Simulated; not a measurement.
Reaction (ligand exchange at the Si–O bond): `C=C[SiH](C)O[SiH3]` + `NC(=O)S` → `O=C(S)N[SiH3]` + `C=C[SiH](C)O`

Gas-phase electronic energies from the program, PBE0-D4/def2-TZVP geometries. CBS: MP2 limit from def2 TZ/QZ plus the TZ coupled-cluster correction, frozen cores. Functionals use def2-TZVPP. One conformer a species, not always the lowest.

(1) Is it downhill or uphill in electronic energy at CCSD(T)/CBS, and by how much? (Estimate.)

(2) What do these levels give: ωB97X-V, B2PLYP, PBE, HF/def2-TZVPP, SCS-MP2/def2-QZVPP, CCSD/CBS(def2)? (Estimate.)

Largest T1 diagnostic among the species: 0.015.

Answers

(1) The calculation gave: Uphill: ΔE = +53.6 kJ/mol.

(2) The program gave: ωB97X-V 55.7, B2PLYP 56.4, PBE 48.7, HF/def2-TZVPP 68.9, SCS-MP2/def2-QZVPP 56.1, CCSD/CBS(def2) 56.4 kJ/mol.

From PBE to PBE0 (25 % exact exchange), in def2-TZVPP and without D4, ΔE moves by +3.7 kJ/mol. In def2-TZVPP, CCSD(T) changes the Hartree–Fock value by −16.4 kJ/mol (the triples alone add −2.8 kJ/mol) and MP2 changes it by −16.8 kJ/mol.

Wall-clock times of runs on species here: PBE0-D4/def2-TZVP vibrational analysis (3 runs), 62 s to 7.6 min each. They ran on 2 to 4 threads of Arm Neoverse V2 (where recorded), plus one NVIDIA H100 GPU for one of the runs. Some shared hosts and GPUs; development build.
